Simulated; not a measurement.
CH3O3Tc⁺, that is TcO3(CH3) with one electron fewer, relaxed as a doublet with UKS B3LYP-D4/def2-SVP, starting from the B3LYP-D4/def2-SVP geometry of the neutral singlet. Force threshold 0.02 eV/Å.

In the def2 sets Tc takes a core potential; there is no spin–orbit coupling. No other spin state of charge 1 was run.

Start:

```xyz
8

Tc   -0.1520   -0.8171    0.5569
O     0.8495   -0.6413    1.8912
O    -1.7830   -0.7944    0.9483
O     0.2739   -2.1110   -0.4221
C     0.1636    0.8798   -0.5997
H    -0.0857    1.7622    0.0078
H    -0.4882    0.8206   -1.4836
H     1.2218    0.9011   -0.8987
```

Question: Estimate the energy that the relaxation releases and the steps that it takes.

Answer: 28.0 kJ/mol, in 18 steps; 63 s on 4 threads of Arm Neoverse V2 on a shared host. The force fell under the threshold at step 7, but the optimiser went on and released 0.080 eV more. No frequencies were taken in this run, so the end may be a saddle point.

Question: Does the start keep its bonding and symmetry?

Answer: By distances, no bond broke or formed. The bond that changes most is Tc1–O2, from 1.68 to 1.82 Å (atoms count from 1). Point group C3v at the start, Cs at the end, both within 0.05 Å.

Question: Predict the relaxed structure.

Answer: 
```xyz
8

Tc   -0.1501   -0.7786    0.5232
O     0.8944   -0.6922    2.0132
O    -1.7552   -0.7804    0.9069
O     0.2609   -2.0658   -0.4248
C     0.1511    0.8800   -0.6207
H    -0.1049    1.7445    0.0197
H    -0.5124    0.8245   -1.5025
H     1.2162    0.8680   -0.9150
```
Bond lengths: 3 × O–Tc 1.65 to 1.82 Å; 1 × C–Tc 2.04 Å; 3 × C–H 1.10 to 1.11 Å.
